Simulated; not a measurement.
The input (input.yaml):

```yaml
crystal:
  periodic: [false, false, false]
  atoms:
    - { symbol: Ti, position_ang: [0.46085, 0.168723, -0.192872] }
    - { symbol: O, position_ang: [-1.198408, 0.063, 2.44562] }
    - { symbol: H, position_ang: [-1.910426, 0.625035, 2.152722] }
    - { symbol: O, position_ang: [1.556729, 0.052014, -1.54907] }
    - { symbol: H, position_ang: [1.849133, -0.506935, -2.252344] }
    - { symbol: Cl, position_ang: [-1.367734, 1.343139, -0.80816] }
    - { symbol: O, position_ang: [0.000191, -1.444959, 0.287685] }
    - { symbol: H, position_ang: [-0.499894, -1.612553, 1.08054] }
    - { symbol: O, position_ang: [1.309645, 1.0761, 1.187122] }
    - { symbol: Al, position_ang: [2.658027, 1.879039, 1.852869] }
    - { symbol: H, position_ang: [4.091283, 1.255321, 1.660083] }
    - { symbol: H, position_ang: [2.396894, 3.193107, 2.682114] }
    - { symbol: H, position_ang: [-0.420592, 0.64367, 2.494591] }
basis:
  gaussian: { orbitals: def2-SVP }
hamiltonian:
  xc: hf
relax:
  f_tol: 0.03
  max_steps: 50
```

Run as:

```bash
$ dft run input.yaml --threads 4 --pin off --max-ram 5120MiB --backend cpu --events-out ev --progress --plain --runs-dir out
```

Hardware: 4 threads of AMD EPYC 9R45 96-Core Processor (Zen 5) (shared host).

Q: Roughly how long does this run take, and how much memory?

A: 23 s, with a peak of 0.51 GiB, for 17 ionic steps.
